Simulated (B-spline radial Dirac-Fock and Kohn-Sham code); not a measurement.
**How core holes in Ra²⁺ decay**

System: the Ra²⁺ ion, configuration [Xe] 4f14 5d10 6s2 6p6.

Calculated with a radial atomic solver, using independent-particle radiative and Coulomb Auger rates from relativistic LDA hole-state orbitals, with Dirac-Fock energies.

Partial widths are in eV. Coster-Kronig decay leaves a hole in the same principal shell; its rates are the weakest part of the model, often 1.5 to 2.5 times too large and more for N holes. Holes without an open Auger channel, or with an unreliable SCF state, are not listed.

```
 hole  radiative  Auger  Coster-Kronig  total  fluorescence yield  lifetime (fs)
   1s       75.9   1.92              0   77.8               0.975        0.00846
   2s       1.96   2.17           11.3   15.4               0.127         0.0428
2p1/2       3.38   3.07          0.826   7.27               0.465         0.0905
2p3/2       2.90   4.36              0   7.26               0.399         0.0907
   3s     0.0872   1.51           17.4   19.0             0.00459         0.0346
3p1/2     0.0957   1.62           12.4   14.1             0.00677         0.0465
3p3/2      0.105   2.19           8.72   11.0             0.00955         0.0598
3d3/2      0.132   2.96          0.198   3.29              0.0402          0.200
3d5/2      0.123   3.15              0   3.27              0.0377          0.201
   4s    0.00448  0.352           13.4   13.8            0.000325         0.0478
4p1/2    0.00587  0.382           12.9   13.3            0.000440         0.0494
4p3/2    0.00410  0.427           8.53   8.96            0.000457         0.0735
4d3/2    0.00314  0.534           5.61   6.15            0.000510          0.107
4d5/2    0.00250  0.611           5.54   6.15            0.000406          0.107
4f5/2   6.94e-05  0.113              0  0.113            0.000616           5.84
4f7/2   6.36e-05  0.113              0  0.113            0.000560           5.80
```
